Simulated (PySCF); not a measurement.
PySCF input file for CH₅ClF₂Si₂, SMILES C(F)[Si@@](F)(Cl)[SiH3], PBE/def2-TZVP. Geometry: B3LYP-D3(BJ)/def2-SVP. The structure was generated by enumeration; whether it is a known compound was not checked. One conformer was computed; it need not be the lowest.

```python
import numpy as np
from pyscf import gto, scf, dft, lo
from pyscf.data import radii
from pyscf.prop.polarizability import rks as pol

mol = gto.M(
    atom='''
    F    -1.28234877   -2.15837260    0.38523123
    C    -1.54778865   -0.80192394    0.56719094
    Si   -0.13652335    0.16104275   -0.24616873
    F    -0.40210466    0.21579268   -1.85260617
    Si    1.93570165   -0.82913454    0.19467498
    Cl   -0.21802804    2.11106325    0.46171824
    H    -1.60125364   -0.58406124    1.64859994
    H    -2.52743510   -0.55560001    0.12030610
    H     2.01428574   -2.15829008   -0.47130905
    H     3.03042918    0.05505577   -0.29446570
    H     2.04876697   -0.99713163    1.67180020
    ''',
    basis='def2-TZVP',
    charge=0,
    spin=0,
    max_memory=1600,
    verbose=4,
)
mf = dft.RKS(mol, xc='pbe').density_fit(auxbasis='def2-universal-jkfit')
mf.grids.level = 3
mf.conv_tol = 1e-10
mf.max_cycle = 100
mf.kernel()
mf.analyze()

# [left out here: the lines that compute and print the populations, bond orders and multipoles]
```

It prints:

```
[...]
MO #189 energy= 3.63282012274968   occ= 0
MO #190 energy= 3.6830624799072    occ= 0
MO #191 energy= 3.75873240157502   occ= 0
MO #192 energy= 3.94926210120593   occ= 0
MO #193 energy= 4.09747880704197   occ= 0
MO #194 energy= 4.16522474614039   occ= 0
MO #195 energy= 5.03273397162468   occ= 0
MO #196 energy= 6.03830611153407   occ= 0
MO #197 energy= 6.03975765367978   occ= 0
MO #198 energy= 6.0902042876348    occ= 0
MO #199 energy= 6.11264904663732   occ= 0
MO #200 energy= 6.19556868718791   occ= 0
MO #201 energy= 6.25273524553408   occ= 0
MO #202 energy= 6.72151854930479   occ= 0
MO #203 energy= 6.72170151542096   occ= 0
MO #204 energy= 6.73170539700955   occ= 0
MO #205 energy= 6.73344210484734   occ= 0
MO #206 energy= 6.73818406333249   occ= 0
MO #207 energy= 6.74359772986811   occ= 0
MO #208 energy= 6.7856873814196    occ= 0
MO #209 energy= 6.79342650529965   occ= 0
MO #210 energy= 6.79987163382813   occ= 0
MO #211 energy= 6.81214490657246   occ= 0
MO #212 energy= 7.01825615784086   occ= 0
MO #213 energy= 7.04856158591856   occ= 0
MO #214 energy= 7.07247565090434   occ= 0
MO #215 energy= 7.10276336354696   occ= 0
MO #216 energy= 8.15463277210751   occ= 0
MO #217 energy= 8.16954235410899   occ= 0
MO #218 energy= 8.18385707255316   occ= 0
MO #219 energy= 8.19473239997589   occ= 0
MO #220 energy= 8.40759682031772   occ= 0
MO #221 energy= 8.4171364894241    occ= 0
MO #222 energy= 8.55631243094474   occ= 0
MO #223 energy= 8.57699834033296   occ= 0
MO #224 energy= 8.5835993900136    occ= 0
MO #225 energy= 8.82851011475297   occ= 0
MO #226 energy= 10.4435906406417   occ= 0
MO #227 energy= 10.5572559183469   occ= 0
MO #228 energy= 10.5753595060341   occ= 0
MO #229 energy= 10.698390413183    occ= 0
MO #230 energy= 11.2878398524279   occ= 0
MO #231 energy= 21.8846242167468   occ= 0
MO #232 energy= 24.7620424492029   occ= 0
MO #233 energy= 56.4667630571962   occ= 0
MO #234 energy= 56.6213608916951   occ= 0
 ** Mulliken pop on meta-lowdin orthogonal AOs  **
 ** Mulliken pop  **
pop of  0 F 1s            1.99995
pop of  0 F 2s            1.85244
pop of  0 F 3s            0.00404
pop of  0 F 4s            0.00046
pop of  0 F 5s            0.00003
pop of  0 F 2px           1.94131
pop of  0 F 2py           1.52951
pop of  0 F 2pz           1.95429
pop of  0 F 3px           0.00353
pop of  0 F 3py           0.00112
pop of  0 F 3pz           0.00339
pop of  0 F 4px           0.00011
pop of  0 F 4py           0.00013
pop of  0 F 4pz           0.00008
pop of  0 F 3dxy          0.00127
pop of  0 F 3dyz          0.00114
pop of  0 F 3dz^2         0.00083
pop of  0 F 3dxz          0.00004
pop of  0 F 3dx2-y2       0.00220
pop of  0 F 4dxy          0.00011
pop of  0 F 4dyz          0.00010
pop of  0 F 4dz^2         0.00009
pop of  0 F 4dxz          0.00001
pop of  0 F 4dx2-y2       0.00023
pop of  0 F 4f-3          0.00008
pop of  0 F 4f-2          0.00001
pop of  0 F 4f-1          0.00006
pop of  0 F 4f+0          0.00002
pop of  0 F 4f+1          0.00001
pop of  0 F 4f+2          0.00003
pop of  0 F 4f+3          0.00006
pop of  1 C 1s            1.99986
pop of  1 C 2s            1.07203
pop of  1 C 3s            0.00398
pop of  1 C 4s            0.00223
pop of  1 C 5s            0.00023
pop of  1 C 2px           1.18255
pop of  1 C 2py           0.72232
pop of  1 C 2pz           1.16196
pop of  1 C 3px           0.00341
pop of  1 C 3py           0.00791
pop of  1 C 3pz           0.00385
pop of  1 C 4px           0.00069
pop of  1 C 4py           0.00097
pop of  1 C 4pz           0.00063
pop of  1 C 3dxy          0.00485
pop of  1 C 3dyz          0.00433
pop of  1 C 3dz^2         0.00156
pop of  1 C 3dxz          0.00132
pop of  1 C 3dx2-y2       0.00185
pop of  1 C 4dxy          0.00025
pop of  1 C 4dyz          0.00022
pop of  1 C 4dz^2         0.00047
pop of  1 C 4dxz          0.00026
pop of  1 C 4dx2-y2       0.00062
pop of  1 C 4f-3          0.00062
pop of  1 C 4f-2          0.00008
pop of  1 C 4f-1          0.00028
pop of  1 C 4f+0          0.00090
pop of  1 C 4f+1          0.00007
pop of  1 C 4f+2          0.00021
pop of  1 C 4f+3          0.00027
pop of  2 Si 1s           1.99998
pop of  2 Si 2s           1.99959
pop of  2 Si 3s           1.03090
pop of  2 Si 4s           0.00679
pop of  2 Si 5s           0.00043
pop of  2 Si 2px          1.99981
pop of  2 Si 2py          1.99979
pop of  2 Si 2pz          1.99979
pop of  2 Si 3px          0.83001
pop of  2 Si 3py          0.60202
pop of  2 Si 3pz          0.46135
pop of  2 Si 4px          0.01053
pop of  2 Si 4py          0.01384
pop of  2 Si 4pz          0.01178
pop of  2 Si 5px          0.00060
pop of  2 Si 5py          0.00068
pop of  2 Si 5pz          0.00209
pop of  2 Si 6px          0.00008
pop of  2 Si 6py          0.00006
pop of  2 Si 6pz          0.00018
pop of  2 Si 3dxy         0.01108
pop of  2 Si 3dyz         0.01482
pop of  2 Si 3dz^2        0.01055
pop of  2 Si 3dxz         0.01289
pop of  2 Si 3dx2-y2      0.00665
pop of  2 Si 4dxy         0.00210
pop of  2 Si 4dyz         0.00281
pop of  2 Si 4dz^2        0.00475
pop of  2 Si 4dxz         0.00259
pop of  2 Si 4dx2-y2      0.00264
pop of  2 Si 4f-3         0.00128
pop of  2 Si 4f-2         0.00031
pop of  2 Si 4f-1         0.00133
pop of  2 Si 4f+0         0.00118
pop of  2 Si 4f+1         0.00094
pop of  2 Si 4f+2         0.00032
pop of  2 Si 4f+3         0.00064
pop of  3 F 1s            1.99995
pop of  3 F 2s            1.85118
pop of  3 F 3s            0.00202
pop of  3 F 4s            0.00051
pop of  3 F 5s            0.00005
pop of  3 F 2px           1.91902
pop of  3 F 2py           1.90989
pop of  3 F 2pz           1.77090
pop of  3 F 3px           0.00336
pop of  3 F 3py           0.00240
pop of  3 F 3pz           0.00050
pop of  3 F 4px           0.00013
pop of  3 F 4py           0.00014
pop of  3 F 4pz           0.00089
pop of  3 F 3dxy          0.00009
pop of  3 F 3dyz          0.00178
pop of  3 F 3dz^2         0.00409
pop of  3 F 3dxz          0.00191
pop of  3 F 3dx2-y2       0.00007
pop of  3 F 4dxy          0.00002
pop of  3 F 4dyz          0.00029
pop of  3 F 4dz^2         0.00076
pop of  3 F 4dxz          0.00033
pop of  3 F 4dx2-y2       0.00002
pop of  3 F 4f-3          0.00000
pop of  3 F 4f-2          0.00001
pop of  3 F 4f-1          0.00006
pop of  3 F 4f+0          0.00014
pop of  3 F 4f+1          0.00007
pop of  3 F 4f+2          0.00001
pop of  3 F 4f+3          0.00000
pop of  4 Si 1s           1.99998
pop of  4 Si 2s           1.99955
pop of  4 Si 3s           1.13995
pop of  4 Si 4s           0.00347
pop of  4 Si 5s           0.00027
pop of  4 Si 2px          1.99978
pop of  4 Si 2py          1.99978
pop of  4 Si 2pz          1.99978
pop of  4 Si 3px          0.90036
pop of  4 Si 3py          0.87844
pop of  4 Si 3pz          0.87331
pop of  4 Si 4px          0.00801
pop of  4 Si 4py          0.00921
pop of  4 Si 4pz          0.00912
pop of  4 Si 5px          0.00038
pop of  4 Si 5py          0.00032
pop of  4 Si 5pz          0.00032
pop of  4 Si 6px          0.00004
pop of  4 Si 6py          0.00006
pop of  4 Si 6pz          0.00006
pop of  4 Si 3dxy         0.00616
pop of  4 Si 3dyz         0.00426
pop of  4 Si 3dz^2        0.00761
pop of  4 Si 3dxz         0.00197
pop of  4 Si 3dx2-y2      0.00469
pop of  4 Si 4dxy         0.00141
pop of  4 Si 4dyz         0.00096
pop of  4 Si 4dz^2        0.00165
pop of  4 Si 4dxz         0.00082
pop of  4 Si 4dx2-y2      0.00134
pop of  4 Si 4f-3         0.00119
pop of  4 Si 4f-2         0.00015
pop of  4 Si 4f-1         0.00020
pop of  4 Si 4f+0         0.00113
pop of  4 Si 4f+1         0.00032
pop of  4 Si 4f+2         0.00015
pop of  4 Si 4f+3         0.00034
pop of  5 Cl 1s           1.99999
pop of  5 Cl 2s           1.99963
pop of  5 Cl 3s           1.86646
pop of  5 Cl 4s           0.00150
pop of  5 Cl 5s           0.00022
pop of  5 Cl 2px          1.99989
pop of  5 Cl 2py          1.99987
pop of  5 Cl 2pz          1.99989
pop of  5 Cl 3px          1.92414
pop of  5 Cl 3py          1.59164
pop of  5 Cl 3pz          1.86515
pop of  5 Cl 4px          0.00230
pop of  5 Cl 4py          0.00207
pop of  5 Cl 4pz          0.00126
pop of  5 Cl 5px          0.00015
pop of  5 Cl 5py          0.00046
pop of  5 Cl 5pz          0.00020
pop of  5 Cl 6px          0.00020
pop of  5 Cl 6py          0.00008
pop of  5 Cl 6pz          0.00011
pop of  5 Cl 3dxy         0.00356
pop of  5 Cl 3dyz         0.00587
pop of  5 Cl 3dz^2        0.00248
pop of  5 Cl 3dxz         0.00042
pop of  5 Cl 3dx2-y2      0.00691
pop of  5 Cl 4dxy         0.00038
pop of  5 Cl 4dyz         0.00040
pop of  5 Cl 4dz^2        0.00023
pop of  5 Cl 4dxz         0.00010
pop of  5 Cl 4dx2-y2      0.00040
pop of  5 Cl 4f-3         0.00043
pop of  5 Cl 4f-2         0.00009
pop of  5 Cl 4f-1         0.00028
pop of  5 Cl 4f+0         0.00019
pop of  5 Cl 4f+1         0.00002
pop of  5 Cl 4f+2         0.00040
pop of  5 Cl 4f+3         0.00026
pop of  6 H 1s            0.85665
pop of  6 H 2s            0.00465
pop of  6 H 3s            0.00287
pop of  6 H 2px           0.00015
pop of  6 H 2py           0.00023
pop of  6 H 2pz           0.00082
pop of  7 H 1s            0.85533
pop of  7 H 2s            0.00524
pop of  7 H 3s            0.00292
pop of  7 H 2px           0.00065
pop of  7 H 2py           0.00020
pop of  7 H 2pz           0.00025
pop of  8 H 1s            1.03631
pop of  8 H 2s            0.00375
pop of  8 H 3s            0.00048
pop of  8 H 2px           0.00003
pop of  8 H 2py           0.00255
pop of  8 H 2pz           0.00063
pop of  9 H 1s            1.03956
pop of  9 H 2s            0.00367
pop of  9 H 3s            0.00042
pop of  9 H 2px           0.00171
pop of  9 H 2py           0.00109
pop of  9 H 2pz           0.00034
pop of  10 H 1s           1.04302
pop of  10 H 2s           0.00340
pop of  10 H 3s           0.00052
pop of  10 H 2px          0.00004
pop of  10 H 2py          0.00006
pop of  10 H 2pz          0.00308
 [note: PySCF takes these on meta-Lowdin orbitals]
 ** Mulliken atomic charges  **
charge of    0F =     -0.29669
charge of    1C =     -0.18076
charge of    2Si =      0.95281
charge of    3F =     -0.47057
charge of    4Si =      0.14345
charge of    5Cl =     -0.27763
charge of    6H =      0.13464
charge of    7H =      0.13540
charge of    8H =     -0.04375
charge of    9H =     -0.04679
charge of   10H =     -0.05010
Dipole moment(X, Y, Z, Debye):  0.01888, -0.04290,  1.20392
Mulliken charges [-0.2021 -0.0843  0.5352 -0.2722 -0.0118 -0.2095  0.1171  0.124   0.0058
  0.0011 -0.0034] spin [0. 0. 0. 0. 0. 0. 0. 0. 0. 0. 0.]
lowdin charges [ 0.0951 -0.4531 -0.246   0.0214  0.1284  0.2463  0.1293  0.1299 -0.0162
 -0.0183 -0.0168] spin [0. 0. 0. 0. 0. 0. 0. 0. 0. 0. 0.]
meta_lowdin charges [-0.2967 -0.1808  0.9528 -0.4706  0.1434 -0.2776  0.1346  0.1354 -0.0437
 -0.0468 -0.0501] spin [0. 0. 0. 0. 0. 0. 0. 0. 0. 0. 0.]
IAO charges [-0.3076 -0.2766  1.0633 -0.5063  0.2248 -0.301   0.1632  0.1646 -0.0715
 -0.0741 -0.0787] spin [0. 0. 0. 0. 0. 0. 0. 0. 0. 0. 0.]
bond order F1-C2: Mayer 0.989, Wiberg (Lowdin) 1.654
bond order F1-Si3: Mayer 0.034, Wiberg (Lowdin) 0.136
bond order C2-Si3: Mayer 0.942, Wiberg (Lowdin) 1.121
bond order Si3-F4: Mayer 1.144, Wiberg (Lowdin) 1.709
bond order Si3-Si5: Mayer 0.933, Wiberg (Lowdin) 1.085
bond order Si3-Cl6: Mayer 1.162, Wiberg (Lowdin) 1.799
bond order C2-H7: Mayer 0.922, Wiberg (Lowdin) 0.888
bond order C2-H8: Mayer 0.929, Wiberg (Lowdin) 0.888
bond order Si5-H9: Mayer 0.933, Wiberg (Lowdin) 0.953
bond order Si5-H10: Mayer 0.938, Wiberg (Lowdin) 0.954
bond order Si5-H11: Mayer 0.931, Wiberg (Lowdin) 0.951
dipole / D [ 0.0189 -0.0429  1.2039] traceless quadrupole (Buckingham) / D A [[ 6.7663 -2.1287 -1.9234]
 [-2.1287 -5.892   0.4762]
 [-1.9234  0.4762 -0.8743]]
ESP charges [-0.1558 -0.119   0.3479 -0.1962  0.035  -0.1426  0.1031  0.133   0.0103
 -0.0042 -0.0115]
Isotropic polarizability 80.7293297195
Polarizability anisotropy 19.517975293
```

The run converged. The polarizabilities are in bohr³. PySCF's anisotropy line uses only the diagonal elements of the tensor, so it depends on how the molecule is oriented; the off-diagonal elements are not zero here (xy is −5.66 bohr³), and the rotation-invariant anisotropy is larger than the value printed.

Cost: very roughly 2.0 core-minutes.
